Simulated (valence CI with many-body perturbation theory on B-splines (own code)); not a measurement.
The numbers below are computed, except where a source is named.
# Cm LXXIV: magnetic and hyperfine properties of the levels

Level of theory: configuration interaction combined with many-body perturbation theory (CI+MBPT): five valence electrons over a frozen Dirac-Fock core [Ar], a basis of 7 s, 7 p, 8 d, 6 f, 4 g, 1 h functions for each j, with the one-electron correlation potential Σ1 (screened to all orders), the two-electron term Σ2, the three-electron term Σ3, Breit, model QED; selected single and double excitations, second order for the rest (own B-spline code, finite nucleus).

The last digits are not significant, and no measured levels were compared; by estimate large intervals hold to a few tenths of a per cent, small ones and those within an open d or f shell to about a per cent. The list stops below the first excitations out of the core. Only levels of the ground parity were solved; by the run's estimate the other parity begins above the list, which can be wrong where configurations are misplaced.

A/g_I is the dipole constant over the nuclear g factor μ/I (μ in nuclear magnetons, uniformly magnetised nucleus), B/Q the quadrupole constant per barn. Both hold the static response of the core; the bare values leave it out. Large factors of s and p1/2 electrons are usually good to 5 to 10 %; those of open d and f shells near neutrality can be off by tens of per cent, and small factors of p3/2, d and f electrons come from cancelling terms and can be off by a factor of two or in sign, in half-filled shells by more. B is blank for J = 1/2, where it vanishes, and for nearly pure S terms. Energies count from the lowest level.

Levels are named by their leading jj configuration (3d3/2^4 stands for four electrons in 3d with j = 3/2), which in mixed levels can hold well under half, so a name can repeat and another be missing. Letters in brackets count levels of one name in rising energy.

| Level | E (cm⁻¹) | g | A/g_I (MHz) | A/g_I bare | B/Q (MHz/b) | B/Q bare |
| --- | --- | --- | --- | --- | --- | --- |
| (3d3/2^4 3d5/2) J=5/2 | 0 | 1.209 | 95900 | 98200 | 198000 | 198000 |
| (3d3/2^3 3d5/2^2) J=5/2 [a] | 1821200 | 1.299 | 54000 | 56800 | 61900 | 61600 |
| (3d3/2^3 3d5/2^2) J=11/2 | 1936100 | 1.077 | 145000 | 146000 | -26600 | -27600 |
| (3d3/2^3 3d5/2^2) J=7/2 [a] | 1936600 | 1.153 | 109000 | 111000 | 206000 | 206000 |
| (3d3/2^3 3d5/2^2) J=3/2 [a] | 1969800 | 1.092 | 147000 | 149000 | 171000 | 171000 |
| (3d3/2^3 3d5/2^2) J=9/2 | 2014100 | 1.114 | 128000 | 129000 | 216000 | 216000 |
| (3d3/2^3 3d5/2^2) J=5/2 [b] | 2068200 | 1.110 | 131000 | 133000 | -23900 | -23800 |
| (3d3/2^3 3d5/2^2) J=7/2 [b] | 2112000 | 1.048 | 158000 | 160000 | -235000 | -235000 |
| (3d3/2^3 3d5/2^2) J=1/2 | 2138100 | 1.681 | -81800 | -76100 |  |  |
| (3d3/2^3 3d5/2^2) J=3/2 [b] | 2344800 | 0.804 | 254000 | 254000 | -242000 | -242000 |

The run behind this needed 65 s (wall time) on one thread of Arm Neoverse V2. The host was shared with other jobs.
